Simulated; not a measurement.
Species: Pa39+. Configuration: [Kr] 4d10 4f6.

Method: Dirac Kohn-Sham, exchange-only PBE, spin-unpolarised, spherical densities, finite nucleus; open shells fill j = l - 1/2 first; Fermi nuclear charge, rms radius 5.6995 fm; computed with a radial shooting solver on a logarithmic mesh with Libxc functionals.

Energy parts (Ry):
total: -52830.0927
kinetic: 64583.8472
electron-nucleus: -130148.0737
Hartree: 13541.6402
exchange: -807.5063

Orbitals (lengths in bohr, moments of r in powers of bohr; <r^-3> diverges for s and p1/2):
orbital  occ.  eigenvalue (Ry)  <r^-3>      <r^2>
1s1/2       2        -8390.247       -  0.0002703
2s1/2       2        -1651.175       -   0.003987
2p1/2       2        -1597.180       -   0.002750
2p3/2       4        -1330.625   33970   0.003916
3s1/2       2        -496.9619       -    0.02560
3p1/2       2        -472.2699       -    0.02299
3p3/2       4        -410.5119    8475    0.02897
3d3/2       4        -370.9619    1504    0.02175
3d5/2       6        -358.3318    1166    0.02333
4s1/2       2        -199.3763       -     0.1111
4p1/2       2        -188.2330       -     0.1097
4p3/2       4        -170.3971    2511     0.1318
4d3/2       4        -152.6257   431.4     0.1264
4d5/2       6        -149.1314   328.5     0.1328
4f5/2       6        -126.7423   86.29     0.1138
4f7/2       0        -125.7364   81.36     0.1163
5s1/2       0        -105.0422       -     0.3645
5p1/2       0        -99.95574       -     0.3736
5p3/2       0        -93.31793   961.4     0.4283

The highest occupied level is 4f5/2 at -1724.4 eV. Summed over all electrons, <r^2> = 3.423 bohr^2, which gives a Langevin (diamagnetic) susceptibility term of -2.71 x 10^-6 cm^3/mol. For comparison, the ionisation energy in NIST's Atomic Spectra Database is 1760 eV (theoretical). In exact Kohn-Sham theory the highest level is minus the ionisation energy, but local and semilocal functionals leave it too shallow, through self-interaction and a potential that decays too fast; potentials with the right tail come closer. The electron density at the nucleus is 5.714e+06 e/bohr^3.

Beside tabulated values, note that spin-unpolarised runs miss the spin-polarisation part of the exchange energy of open shells.

The run behind this took 0.13 s of wall time on one thread (processor not recorded).
